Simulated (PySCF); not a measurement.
Isomers of C6H8O3, mass 128.047 u with the commonest isotopes. Method: PBE0/pcSseg-1 in PySCF (dipole) on a GFN2-xTB geometry, gas phase. One conformer each, none proved a minimum here; rigid rotors.

**Question.** Order these by dipole moment, smallest first.
A. `[CH2:1]=[CH:2][O:3]/[CH:4]=[CH:5]\[C:6](=[O:7])[O:8][CH3:9]` with C1–C2–O3–C4 180°, C2–O3–C4–C5 180°, C4–C5–C6–O7 0°, C5–C6–O8–C9 180°
B. `[CH2:1]=[CH:2][O:3]/[CH:4]=[C:5](\[CH3:6])[O:7][CH:8]=[O:9]` with C1–C2–O3–C4 -179°, C2–O3–C4–C5 -179°, C4–C5–O7–C8 2°, C5–O7–C8–O9 0°
C. `[CH2:1]=[C:2]([O:3][CH2:4][CH3:5])[C:6](=[O:7])[CH:8]=[O:9]` with C1–C2–O3–C4 3°, C2–O3–C4–C5 178°, C1–C2–C6–O7 9°, C2–C6–C8–O9 86°
D. `[CH3:1][C:2]1=[CH:3][C@@H:4]([O:5][CH:6]=[O:7])[O:8][CH2:9]1` with C3–C4–O5–C6 -132°, C4–O5–C6–O7 4°, C2–C3–C4–O5 -107°, C3–C4–O8–C9 -15°, C4–O8–C9–C2 14°, C1–C2–C9–O8 173°
E. `[O:1]=[CH:2][O:3][C:4]1=[CH:5][O:6][CH2:7][CH2:8][CH2:9]1` with O1–C2–O3–C4 1°, C2–O3–C4–C5 -5°, C4–C5–O6–C7 -9°, C5–O6–C7–C8 41°, O6–C7–C8–C9 -61°, C7–C8–C9–C4 47°
F. `[CH3:1][CH2:2][O:3][C@H:4]1[CH:5]=[CH:6][O:7][C:8]1=[O:9]` with C1–C2–O3–C4 -178°, C2–O3–C4–C5 173°
G. `[O:1]=[CH:2][O:3][C@@H:4]1[CH2:5][CH2:6][CH2:7][C:8]1=[O:9]` with O1–C2–O3–C4 2°, C2–O3–C4–C5 -129°, O3–C4–C5–C6 -154°, C4–C5–C6–C7 39°, C5–C6–C7–C8 -29°, C6–C7–C8–O9 -172°

**Answer.** B (1.06 D), A (2.46 D), F (2.87 D), E (3.48 D), G (4.05 D), D (4.21 D), C (4.47 D).

**Question.** Order these by out-of-plane moment Σ m c² = (Ia + Ib − Ic)/2, largest first.
A. `[CH3:1][CH2:2][O:3][C@H:4]1[CH:5]=[CH:6][O:7][C:8]1=[O:9]` with C1–C2–O3–C4 -178°, C2–O3–C4–C5 173°
B. `[O:1]=[CH:2][O:3][C:4]1=[CH:5][O:6][CH2:7][CH2:8][CH2:9]1` with O1–C2–O3–C4 1°, C2–O3–C4–C5 -5°, C4–C5–O6–C7 -9°, C5–O6–C7–C8 41°, O6–C7–C8–C9 -61°, C7–C8–C9–C4 47°
C. `[CH2:1]=[C:2]1[C@@H:3]([C:4](=[O:5])[OH:6])[C@H:7]1[O:8][CH3:9]` with C2–C3–C4–O5 23°, C3–C4–O6–H 179°, C3–C7–O8–C9 -80°
D. `[CH3:1][C:2]1=[CH:3][C@@H:4]([O:5][CH:6]=[O:7])[O:8][CH2:9]1` with C3–C4–O5–C6 -132°, C4–O5–C6–O7 4°, C2–C3–C4–O5 -107°, C3–C4–O8–C9 -15°, C4–O8–C9–C2 14°, C1–C2–C9–O8 173°
E. `[CH2:1]=[CH:2][O:3]/[CH:4]=[C:5](\[CH3:6])[O:7][CH:8]=[O:9]` with C1–C2–O3–C4 -179°, C2–O3–C4–C5 -179°, C4–C5–O7–C8 2°, C5–O7–C8–O9 0°
F. `[CH2:1]=[C:2]([O:3][CH2:4][CH3:5])[C:6](=[O:7])[CH:8]=[O:9]` with C1–C2–O3–C4 3°, C2–O3–C4–C5 178°, C1–C2–C6–O7 9°, C2–C6–C8–O9 86°
G. `[O:1]=[CH:2][O:3][C@@H:4]1[CH2:5][CH2:6][CH2:7][C:8]1=[O:9]` with O1–C2–O3–C4 2°, C2–O3–C4–C5 -129°, O3–C4–C5–C6 -154°, C4–C5–C6–C7 39°, C5–C6–C7–C8 -29°, C6–C7–C8–O9 -172°

**Answer.** C (56.65 u·Å²), G (33.48 u·Å²), D (29.65 u·Å²), A (19.64 u·Å²), F (14.77 u·Å²), B (8.64 u·Å²), E (1.59 u·Å²).

**Question.** Order these by rotational constant C, smallest first.
A. `[CH2:1]=[C:2]([O:3][CH2:4][CH3:5])[C:6](=[O:7])[CH:8]=[O:9]` with C1–C2–O3–C4 3°, C2–O3–C4–C5 178°, C1–C2–C6–O7 9°, C2–C6–C8–O9 86°
B. `[CH2:1]=[CH:2][O:3]/[CH:4]=[C:5](\[CH3:6])[O:7][CH:8]=[O:9]` with C1–C2–O3–C4 -179°, C2–O3–C4–C5 -179°, C4–C5–O7–C8 2°, C5–O7–C8–O9 0°
C. `[CH2:1]=[C:2]1[C@@H:3]([C:4](=[O:5])[OH:6])[C@H:7]1[O:8][CH3:9]` with C2–C3–C4–O5 23°, C3–C4–O6–H 179°, C3–C7–O8–C9 -80°
D. `[O:1]=[CH:2][O:3][C@@H:4]1[CH2:5][CH2:6][CH2:7][C:8]1=[O:9]` with O1–C2–O3–C4 2°, C2–O3–C4–C5 -129°, O3–C4–C5–C6 -154°, C4–C5–C6–C7 39°, C5–C6–C7–C8 -29°, C6–C7–C8–O9 -172°
E. `[CH3:1][C:2]1=[CH:3][C@@H:4]([O:5][CH:6]=[O:7])[O:8][CH2:9]1` with C3–C4–O5–C6 -132°, C4–O5–C6–O7 4°, C2–C3–C4–O5 -107°, C3–C4–O8–C9 -15°, C4–O8–C9–C2 14°, C1–C2–C9–O8 173°
F. `[CH2:1]=[CH:2][O:3]/[CH:4]=[CH:5]\[C:6](=[O:7])[O:8][CH3:9]` with C1–C2–O3–C4 180°, C2–O3–C4–C5 180°, C4–C5–C6–O7 0°, C5–C6–O8–C9 180°
G. `[O:1]=[CH:2][O:3][C:4]1=[CH:5][O:6][CH2:7][CH2:8][CH2:9]1` with O1–C2–O3–C4 1°, C2–O3–C4–C5 -5°, C4–C5–O6–C7 -9°, C5–O6–C7–C8 41°, O6–C7–C8–C9 -61°, C7–C8–C9–C4 47°

**Answer.** F (627.9 MHz), B (685.1 MHz), A (825.5 MHz), E (843.8 MHz), G (887.3 MHz), D (970.7 MHz), C (1061 MHz).

```
                    SMILES  point group  Ia (u·Å²)  Ib (u·Å²)  Ic (u·Å²)      κ  μa (D)  μb (D)  μc (D)
             O=COC1=COCCC1           C1     134.97     451.85     569.54  -0.84    2.18    2.70    0.25
         CCO[C@H]1C=COC1=O           C1     151.72     449.78     562.23  -0.82    0.06    2.66    1.07
          C=CO/C=C(\C)OC=O      near Cs     169.30     571.58     737.70  -0.83    0.24    1.03    0.06
          C=CO/C=C\C(=O)OC           Cs      93.16     714.86     804.85  -0.97    0.95    2.26    0.00
      CC1=C[C@@H](OC=O)OC1           C1     109.21     548.99     598.90  -0.96    3.86    1.16    1.22
          C=C(OCC)C(=O)C=O           C1     213.26     428.47     612.20  -0.54    4.05    1.57    1.04
C=C1[C@@H](C(=O)O)[C@H]1OC           C1     271.63     318.16     476.49   0.32    0.24    0.38    2.32
        O=CO[C@@H]1CCCC1=O           C1     169.68     417.94     520.66  -0.76    2.76    2.75    1.08
```

Cost: 8 timed runs behind this (PBE0/pcSseg-1 NMR shielding; inputs of 17 atoms) needed 24 to 58 s of wall time each (median 34 s), on one thread of various Arm Neoverse and Intel Xeon processors (where recorded). Some hosts were shared with other jobs.
